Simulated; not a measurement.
The numbers below are computed, except where a source is named.
Ac LXI, 29 electrons, occupied as [Ar] 3d10 4s1.

Code: a radial shooting solver on a logarithmic mesh with Libxc functionals. Model: Dirac Kohn-Sham, relativistic LDA (MacDonald-Vosko exchange, VWN5 correlation), spin-unpolarised, spherical densities, finite nucleus; Fermi nuclear charge, rms radius 5.6697 fm.

Energy parts (hartree):
| part | energy |
|---|---|
| total | -22651.8820 |
| kinetic | 27600.5144 |
| electron-nucleus | -53623.5657 |
| Hartree | 3609.0838 |
| exchange-correlation | -237.9144 |

Orbitals (lengths in bohr, moments of r in powers of bohr; r(max) is where P^2 peaks; r(90%) holds 90 % of the orbital's charge):
\begin{tabular}{lrrrrr}
orbital & occ. & eigenvalue (hartree) & r(max) & r(90%) & <1/r> \\ \hline
1s1/2 & 2 & -4028.880 & 0.008668 & 0.0266 & 115.0 \\
2s1/2 & 2 & -851.3120 & 0.05123 & 0.0940 & 28.95 \\
2p1/2 & 2 & -826.5935 & 0.03684 & 0.0816 & 28.90 \\
2p3/2 & 4 & -708.2918 & 0.04532 & 0.0944 & 21.92 \\
3s1/2 & 2 & -304.4157 & 0.1429 & 0.224 & 10.81 \\
3p1/2 & 2 & -293.4278 & 0.1322 & 0.215 & 10.72 \\
3p3/2 & 4 & -265.0529 & 0.1485 & 0.237 & 8.884 \\
3d3/2 & 4 & -247.8577 & 0.1139 & 0.211 & 8.768 \\
3d5/2 & 6 & -241.8452 & 0.1182 & 0.217 & 8.382 \\
4s1/2 & 1 & -152.2492 & 0.2980 & 0.423 & 5.326 \\
\end{tabular}

The highest occupied level is 4s1/2 at -4142.9 eV. For comparison, the ionisation energy in NIST's Atomic Spectra Database is 4175 eV (semi-empirical). In exact Kohn-Sham theory the highest level is minus the ionisation energy, but local and semilocal functionals leave it too shallow, through self-interaction and a potential that decays too fast; potentials with the right tail come closer.

Beside tabulated values, note that spin-unpolarised runs miss the spin-polarisation part of the exchange energy of open shells.

Time and hardware: the run behind this took 0.07 s (wall time) on one thread (processor not recorded).
